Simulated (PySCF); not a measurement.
Two-component Hartree-Fock for No(2+) (nobelium, charge +2)

Start: [Rn] 5f14. Calculated with PySCF 2.14 in dyall-v2z with one added diffuse shell each of s, p, d, f, g type (27s24p18d13f3g, 307 functions): generalised Hartree-Fock with the X2C-1e Hamiltonian and a Gaussian nucleus; spin-orbit coupling (SO) screened by Boettger's factors.

```json
{"spinor shell": "1s1/2", "electrons": "2", "ε, screened SO (eV)": "-150117.5", "weight of nominal j (screened SO)": "1.000", "rms radius, screened SO (bohr)": "0.0129"}
{"spinor shell": "2s1/2", "electrons": "2", "ε, screened SO (eV)": "-29428.8", "weight of nominal j (screened SO)": "1.000", "rms radius, screened SO (bohr)": "0.0525"}
{"spinor shell": "2p1/2", "electrons": "2", "ε, screened SO (eV)": "-28465.7", "weight of nominal j (screened SO)": "1.000", "rms radius, screened SO (bohr)": "0.0435"}
{"spinor shell": "2p3/2", "electrons": "4", "ε, screened SO (eV)": "-21990.0", "weight of nominal j (screened SO)": "1.000", "rms radius, screened SO (bohr)": "0.0545"}
{"spinor shell": "3s1/2", "electrons": "2", "ε, screened SO (eV)": "-7769.4", "weight of nominal j (screened SO)": "1.000", "rms radius, screened SO (bohr)": "0.135"}
{"spinor shell": "3p1/2", "electrons": "2", "ε, screened SO (eV)": "-7327.5", "weight of nominal j (screened SO)": "1.000", "rms radius, screened SO (bohr)": "0.127"}
{"spinor shell": "3p3/2", "electrons": "4", "ε, screened SO (eV)": "-5780.7", "weight of nominal j (screened SO)": "1.000", "rms radius, screened SO (bohr)": "0.149"}
{"spinor shell": "3d3/2", "electrons": "4", "ε, screened SO (eV)": "-5107.4", "weight of nominal j (screened SO)": "1.000", "rms radius, screened SO (bohr)": "0.128"}
{"spinor shell": "4s1/2", "electrons": "2", "ε, screened SO (eV)": "-2151.0", "weight of nominal j (screened SO)": "1.000", "rms radius, screened SO (bohr)": "0.287"}
{"spinor shell": "4p1/2", "electrons": "2", "ε, screened SO (eV)": "-1943.7", "weight of nominal j (screened SO)": "1.000", "rms radius, screened SO (bohr)": "0.285"}
{"spinor shell": "4p3/2", "electrons": "4", "ε, screened SO (eV)": "-1514.9", "weight of nominal j (screened SO)": "1.000", "rms radius, screened SO (bohr)": "0.325"}
{"spinor shell": "4d3/2", "electrons": "4", "ε, screened SO (eV)": "-1191.8", "weight of nominal j (screened SO)": "1.000", "rms radius, screened SO (bohr)": "0.320"}
{"spinor shell": "4d5/2", "electrons": "6", "ε, screened SO (eV)": "-1114.7", "weight of nominal j (screened SO)": "1.000", "rms radius, screened SO (bohr)": "0.332"}
{"spinor shell": "4f5/2", "electrons": "6", "ε, screened SO (eV)": "-686.81", "weight of nominal j (screened SO)": "1.000", "rms radius, screened SO (bohr)": "0.314"}
{"spinor shell": "4f7/2", "electrons": "8", "ε, screened SO (eV)": "-665.45", "weight of nominal j (screened SO)": "1.000", "rms radius, screened SO (bohr)": "0.319"}
{"spinor shell": "5s1/2", "electrons": "2", "ε, screened SO (eV)": "-525.59", "weight of nominal j (screened SO)": "1.000", "rms radius, screened SO (bohr)": "0.582"}
{"spinor shell": "5p1/2", "electrons": "2", "ε, screened SO (eV)": "-437.14", "weight of nominal j (screened SO)": "1.000", "rms radius, screened SO (bohr)": "0.601"}
{"spinor shell": "5p3/2", "electrons": "4", "ε, screened SO (eV)": "-325.37", "weight of nominal j (screened SO)": "1.000", "rms radius, screened SO (bohr)": "0.685"}
{"spinor shell": "5d3/2", "electrons": "4", "ε, screened SO (eV)": "-194.78", "weight of nominal j (screened SO)": "1.000", "rms radius, screened SO (bohr)": "0.753"}
{"spinor shell": "5d5/2", "electrons": "6", "ε, screened SO (eV)": "-177.38", "weight of nominal j (screened SO)": "1.000", "rms radius, screened SO (bohr)": "0.783"}
{"spinor shell": "6s1/2", "electrons": "2", "ε, screened SO (eV)": "-90.484", "weight of nominal j (screened SO)": "1.000", "rms radius, screened SO (bohr)": "1.30"}
{"spinor shell": "6p1/2", "electrons": "2", "ε, screened SO (eV)": "-61.568", "weight of nominal j (screened SO)": "1.000", "rms radius, screened SO (bohr)": "1.44"}
{"spinor shell": "6p3/2", "electrons": "4", "ε, screened SO (eV)": "-42.987", "weight of nominal j (screened SO)": "1.000", "rms radius, screened SO (bohr)": "1.74"}
{"spinor shell": "5f5/2", "electrons": "6", "ε, screened SO (eV)": "-30.214", "weight of nominal j (screened SO)": "1.000", "rms radius, screened SO (bohr)": "1.12"}
{"spinor shell": "5f7/2", "electrons": "8", "ε, screened SO (eV)": "-27.448", "weight of nominal j (screened SO)": "1.000", "rms radius, screened SO (bohr)": "1.17"}
```

Question: Where does 3d5/2 lie, and what is the 3d spin-orbit splitting (screened SO)?

Answer: At -4812.7 eV, 294.77 eV above 3d3/2.

```csv
quantity,screened SO
E (hartree),-36714.08750
M_J,0
⟨J²⟩,0.000
⟨L²⟩,0.727
⟨S²⟩,0.727
```

Breit and QED terms are absent; they matter most for the inner s and p1/2 levels.

Densities and radii are taken from the X2C orbitals without a picture-change correction, which distorts them close to the nucleus.

Cost: the PySCF run behind this took 47 s of wall time on 8 threads of Intel Xeon 6975P-C. The host was shared with other jobs, which can slow a run. Work shared with other runs, such as the integrals, isn't counted.
